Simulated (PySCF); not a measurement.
Isomers of C4H12SSi, mass 120.043 u with the commonest isotopes. Theory: PySCF 2.14.0, PBE0-D3(BJ)/def2-SVP geometry optimisation, gas phase. One conformer each, none proved a minimum here; rigid rotors.

Question: Order these by rotational constant B, smallest first.
A. `[CH3:1][CH2:2][CH2:3][SiH2:4][S:5][CH3:6]` with C1–C2–C3–Si4 180°, C2–C3–Si4–S5 180°, C3–Si4–S5–C6 179°
B. `[CH3:1][CH:2]([CH3:3])[CH2:4][S:5][SiH3:6]` with C1–C2–C4–S5 63°, C2–C4–S5–Si6 -103°
C. Me3Si(SMe) (`CS[Si](C)(C)C`)

Answer: A (776.8 MHz), B (1159 MHz), C (1583 MHz).

Question: Order these by dipole moment, largest first.
A. Me3Si(SMe), `CS[Si](C)(C)C`
B. `[CH3:1][CH:2]([CH3:3])[CH2:4][S:5][SiH3:6]` with C1–C2–C4–S5 63°, C2–C4–S5–Si6 -103°
C. `[CH3:1][CH2:2][CH2:3][SiH2:4][S:5][CH3:6]` with C1–C2–C3–Si4 180°, C2–C3–Si4–S5 180°, C3–Si4–S5–C6 179°

Answer: A (1.78 D), B (1.58 D), C (0.95 D).

Question: Order these by rotational constant C, smallest first.
A. `CS[Si](C)(C)C` (Me3Si(SMe))
B. `[CH3:1][CH2:2][CH2:3][SiH2:4][S:5][CH3:6]` with C1–C2–C3–Si4 180°, C2–C3–Si4–S5 180°, C3–Si4–S5–C6 179°
C. `[CH3:1][CH:2]([CH3:3])[CH2:4][S:5][SiH3:6]` with C1–C2–C4–S5 63°, C2–C4–S5–Si6 -103°

Answer: B (730.1 MHz), C (1038 MHz), A (1470 MHz).

```json
{"SMILES": "CC(C)CS[SiH3]", "point group": "C1", "Ia (u·Å²)": "124.38", "Ib (u·Å²)": "436.10", "Ic (u·Å²)": "486.95", "κ": "-0.92", "μa (D)": "1.20", "μb (D)": "0.60", "μc (D)": "0.82"}
{"SMILES": "CS[Si](C)(C)C", "point group": "near Cs", "Ia (u·Å²)": "188.32", "Ib (u·Å²)": "319.22", "Ic (u·Å²)": "343.72", "κ": "-0.81", "μa (D)": "0.73", "μb (D)": "1.62", "μc (D)": "0.01"}
{"SMILES": "CCC[SiH2]SC", "point group": "–", "Ia (u·Å²)": "60.10", "Ib (u·Å²)": "650.63", "Ic (u·Å²)": "692.16", "κ": "-0.99", "μa (D)": "0.28", "μb (D)": "0.90", "μc (D)": "0.03"}
```

Run times: 3 timed runs behind this (PBE0-D3(BJ)/def2-SVP geometry optimisation; inputs of 18 atoms) took 55 s to 2 min of wall time each, on one thread of Intel Xeon Platinum 8559C (where recorded). Some hosts were shared, so the times are rough.
